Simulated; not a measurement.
Values are calculated unless marked as measured or tabulated.
Polarisability of the mendelevium ion Md4+, [Rn] 5f11, at imaginary frequency. Level of theory: scalar-relativistic Kohn-Sham, LDA (Slater exchange, VWN5 correlation), spin-polarised, spherical densities, finite nucleus; open shells are filled with parallel spins first (spin-orbit coupling, left out, can overturn this in heavy ions); Fermi nuclear charge, rms radius 5.89 fm (estimated from 0.836 A^(1/3) + 0.57 fm) (a radial shooting solver on a logarithmic mesh with Libxc functionals). Response by self-consistent Sternheimer equations with the Hartree and adiabatic LDA kernel, the relativistic mass of each level held fixed and spin-orbit coupling left out.

w (hartree)  alpha1(iw) (bohr^3)
0.00266                    5.146
0.0143                     5.145
0.0360                     5.142
0.0697                     5.132
0.118                      5.105
0.186                      5.048
0.280                      4.933
0.413                      4.721
0.605                      4.360
0.892                      3.796
1.35                       3.008
2.12                       2.073
3.59                       1.171
6.94                      0.4830
17.5                      0.1124

Static values: alpha1 = 5.146 bohr^3 (0.7626 angstrom^3; uncoupled 10.57). C6 = 34.01, triple-dipole C9 = 121.7 atomic units. One-pole (London) frequency 4 C6 / (3 alpha1^2) = 1.712 hartree, against 1.915 for minus the highest occupied eigenvalue.

Run time: the calculation behind this took 2.5 s (wall time) on one thread (processor not recorded).
